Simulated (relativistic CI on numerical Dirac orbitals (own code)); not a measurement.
**Ts108+: sensitivity of the levels to the model**

Base calculation: Dirac-Coulomb-Breit CI, KLI orbitals optimised for each configuration, a model potential for QED, unscaled Slater integrals.

Configurations in the expansion (outside the closed core 1s2): 2s2 2p5, 2s 2p6, 2s2 2p4 3s, 2s2 2p4 3p, 2s2 2p4 3d, 2p6 3s, 2s 2p5 3s, 2s2 2p4 4s, 2p6 3p, 2s2 2p3 3s2, 2s2 2p4 4p, 2p6 3d, 2s2 2p4 4d, 2s 2p5 3p, 2s2 2p4 4f, 2s2 2p3 3s 3p, 2s 2p5 3d, 2s2 2p4 5s, 2s2 2p3 3s 3d, 2s2 2p4 5p, 2s2 2p3 3p2, 2s2 2p4 5d, 2s2 2p4 5f, 2s2 2p4 5g, 2s2 2p3 3p 3d, 2s2 2p3 3d2, 2s 2p4 3s2, 2s 2p5 4s, 2s 2p4 3s 3p, 2s 2p5 4p, 2s 2p5 4d, 2s 2p5 4f, 2s 2p4 3s 3d, 2s 2p4 3p2, 2s 2p4 3p 3d, 2s 2p5 5s. Levels of other configurations are missing.

The lowest level and the first level of each name with at least 55 % of one term (blank where a level has no safe partner in the second run):

```tsv
Level	Base (eV)	Shift (eV)
2s2 2p5 2P°_3/2	0.0	0.0
2s2 2p5 2P°_1/2	14257.3	+156.2
2s 2p6 2S_1/2	15104.2	+39.4
2s2 2p4 3s 4P_5/2	19679.0	+65.0
2s2 2p4 3s 2P_3/2	19703.1	+62.9
2s2 2p4 3s 2S_1/2	19817.1	+25.8
2s2 2p4 3p 2P°_1/2	20053.5	-3.2
2s2 2p4 3p 4D°_7/2	24016.8	+80.5
2s2 2p4 3d 2D_3/2	24407.5	+41.8
2s2 2p4 3d 4F_9/2	24989.7	+97.7
2s2 2p4 3d 2P_1/2	25019.6	+86.2
2s2 2p4 4s 4P_5/2	30831.8	+83.4
2s2 2p4 4s 2P_3/2	30839.5	+82.3
2s2 2p4 4s 2S_1/2	30964.8	+44.0
```

At this charge energies of transitions that change n are usually good to better than 1 %, and those within a shell (Δn = 0) to a few per cent.

Problem. One thing was changed in a second run, which moved the levels as shown. Which?
A. P86 correlation estimate
B. QED terms removed
C. configuration mixing switched off
D. Breit term removed

Solution. D. Breit term removed. The Breit term mainly narrows fine-structure intervals, so removing it widens them.

LS names give the leading component of a level, which can be under half, so a name can repeat, a term be missing and a line seem to break the LS rules.

Cost: of two timed runs behind this, the shorter needed 1.2 s of wall time and the longer 2.8 s, on one thread (processor not recorded).
